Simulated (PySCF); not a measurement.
Compound: cis-Mo(NH3)2(CO)4, C4H6MoN2O4 (singlet state).
Bonds: Mo1–N2, Mo1–C6, Mo1–N8, Mo1–C12, Mo1–C14, Mo1–C16, C6–O7, C12–O13, C14–O15, C16–O17. Hydrogens: H3, H4, H5 on N2; H9, H10, H11 on N8.

The closed-shell ground state was solved at several levels (PySCF, density fitting, gas phase). Geometry: PBE0-D3(BJ)/def2-SVP; no solvent, vibrations or thermal averaging. Atoms past krypton carry effective core potentials; spin–orbit coupling is left out.

| level | basis functions | HOMO (eV) | LUMO (eV) | gap (eV) | dipole (D) |
| --- | --- | --- | --- | --- | --- |
| B3LYP/pcSseg-1 (def2-TZVP on Mo) | 240 | -5.17 | -1.43 | 3.74 | 10.05 |
| PBE0/def2-SVPD | 294 | -5.46 | -1.37 | 4.09 | 9.92 |

(1) What might PBE0/pcSseg-1 (def2-TZVP on Mo) (240 basis functions) give for the same quantities?

(2) Over all these levels, which gives the widest orbital gap and which the narrowest?

(3) How far do the dipole and the HOMO energy spread over the levels?

Answers

(1) HOMO -5.39 eV, LUMO -1.18 eV, gap 4.21 eV, dipole 10.02 D.

(2) PBE0/pcSseg-1 (def2-TZVP on Mo) (global hybrid, 25 % exact exchange) has the widest, 4.21 eV, and B3LYP/pcSseg-1 (def2-TZVP on Mo) (global hybrid, 20 % exact exchange) the narrowest, 3.74 eV. The two share the basis. From the narrowest to the widest the HOMO moves by -0.22 eV and the LUMO by +0.25 eV.

(3) The dipole runs from 9.92 to 10.05 D (mean 10.00 D) and the HOMO from -5.46 to -5.17 eV.

Wall times with 17 atoms in the input: B3LYP/pcSseg-1 Mo:def2-TZVP NMR shielding, 2.4 min; PBE0/pcSseg-1 Mo:def2-TZVP NMR shielding, 3.3 min; TDDFT PBE0/def2-SVPD, 4.8 min. They ran on one thread of Intel Xeon at 2.5 GHz. Each time covers all that its run computed. The hosts were shared with other jobs.
